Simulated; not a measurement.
Program: an electronic-structure code.

The input (input.yaml):

```yaml
crystal:
  periodic: [false, false, false]
  atoms:
    - { symbol: B, position_ang: [0.0, 0.0, 0.0] }
    - { symbol: F, position_ang: [0.0, 0.0, 1.67] }
    - { symbol: O, position_ang: [1.2211, 0.0, -0.705] }
    - { symbol: H, position_ang: [1.5209, -0.9519, -0.8599] }
    - { symbol: Cl, position_ang: [-1.6108, 0.0, -0.93] }
    - { symbol: S, position_ang: [-0.2739, 2.0601, 0.6906] }
    - { symbol: H, position_ang: [-1.575, 2.4834, 0.394] }
    - { symbol: H, position_ang: [-0.1407, 1.0582, 1.6601] }
basis:
  gaussian: { orbitals: def2-SVP }
hamiltonian:
  xc: hf
neb:
  order_check: false
  images: 5
  f_tol: 0.05
  max_iterations: 8
  final_atoms:
    - { symbol: B, position_ang: [0.0, 0.0, 0.0] }
    - { symbol: F, position_ang: [0.0, 0.0, 1.67] }
    - { symbol: O, position_ang: [1.2211, 0.0, -0.705] }
    - { symbol: H, position_ang: [1.5209, -0.9519, -0.8599] }
    - { symbol: Cl, position_ang: [-1.6108, 0.0, -0.93] }
    - { symbol: S, position_ang: [-0.2739, 2.0601, 0.6906] }
    - { symbol: H, position_ang: [-1.575, 2.4834, 0.394] }
    - { symbol: H, position_ang: [-0.1407, 1.0582, 1.6601] }
  initial_path:
    images:
      - { positions_ang: [[0.0, 0.0, 0.0], [0.0, 0.0, 1.67], [1.2211, 0.0, -0.705], [1.5209, -0.9519, -0.8599], [-1.6108, 0.0, -0.93], [-0.2739, 2.0601, 0.6906], [-1.575, 2.4834, 0.394], [-0.1407, 1.0582, 1.6601]] }
      - { positions_ang: [[0.0, 0.0, 0.0], [0.0, 0.0, 1.67], [1.2211, 0.0, -0.705], [1.5209, -0.9519, -0.8599], [-1.6108, 0.0, -0.93], [-0.2739, 2.0601, 0.6906], [-1.575, 2.4834, 0.394], [-0.1407, 1.0582, 1.6601]] }
      - { positions_ang: [[0.0, 0.0, 0.0], [0.0, 0.0, 1.67], [1.2211, 0.0, -0.705], [1.5209, -0.9519, -0.8599], [-1.6108, 0.0, -0.93], [-0.2739, 2.0601, 0.6906], [-1.575, 2.4834, 0.394], [-0.1407, 1.0582, 1.6601]] }
      - { positions_ang: [[0.0, 0.0, 0.0], [0.0, 0.0, 1.67], [1.2211, 0.0, -0.705], [1.5209, -0.9519, -0.8599], [-1.6108, 0.0, -0.93], [-0.2739, 2.0601, 0.6906], [-1.575, 2.4834, 0.394], [-0.1407, 1.0582, 1.6601]] }
      - { positions_ang: [[0.0, 0.0, 0.0], [0.0, 0.0, 1.67], [1.2211, 0.0, -0.705], [1.5209, -0.9519, -0.8599], [-1.6108, 0.0, -0.93], [-0.2739, 2.0601, 0.6906], [-1.575, 2.4834, 0.394], [-0.1407, 1.0582, 1.6601]] }
      - { positions_ang: [[0.0, 0.0, 0.0], [0.0, 0.0, 1.67], [1.2211, 0.0, -0.705], [1.5209, -0.9519, -0.8599], [-1.6108, 0.0, -0.93], [-0.2739, 2.0601, 0.6906], [-1.575, 2.4834, 0.394], [-0.1407, 1.0582, 1.6601]] }
      - { positions_ang: [[0.0, 0.0, 0.0], [0.0, 0.0, 1.67], [1.2211, 0.0, -0.705], [1.5209, -0.9519, -0.8599], [-1.6108, 0.0, -0.93], [-0.2739, 2.0601, 0.6906], [-1.575, 2.4834, 0.394], [-0.1407, 1.0582, 1.6601]] }
  n_images: 5
```

Command:

```bash
$ dft run input.yaml --threads 1 --pin off --max-ram 2048MiB --backend cpu --events-out ev --progress --plain --runs-dir out
```

What does the program answer?

The input was rejected before any iteration.

```
Error: YAML parse error: error: line 39 column 3: unknown field `n_images`, expected one of images, spring, climbing, order_check, relax_end_points, f_tol, exx_force_gate, max_iterations, max_displacement, density_extrapolation, optimiser, initial_path, freeze_fraction, magnetization_jump, magnetization_bend, levels_near_fermi, parallel_images, constraints, final_atoms
  --> <input>:39:3
   |
37 |       - { positions_ang: [[0.0, 0.0, 0.0], [0.0, 0.0, 1.67], [1.221…
38 |       - { positions_ang: [[0.0, 0.0, 0.0], [0.0, 0.0, 1.67], [1.221…
39 |   n_images: 5
   |   ^ unknown field `n_images`, expected one of images, spring, climbing, order_check, relax_end_points, f_tol, exx_force_gate, max_iterations, max_displacement, density_extrapolation, optimiser, initial_path, freeze_fraction, magnetization_jump, magnetization_bend, levels_near_fermi, parallel_images, constraints, final_atoms
```

Timing: the run behind this (8 atoms in its input) lasted 0.02 s of wall time on one thread of Arm Neoverse V2. The host was shared with other jobs. The program was a development build.
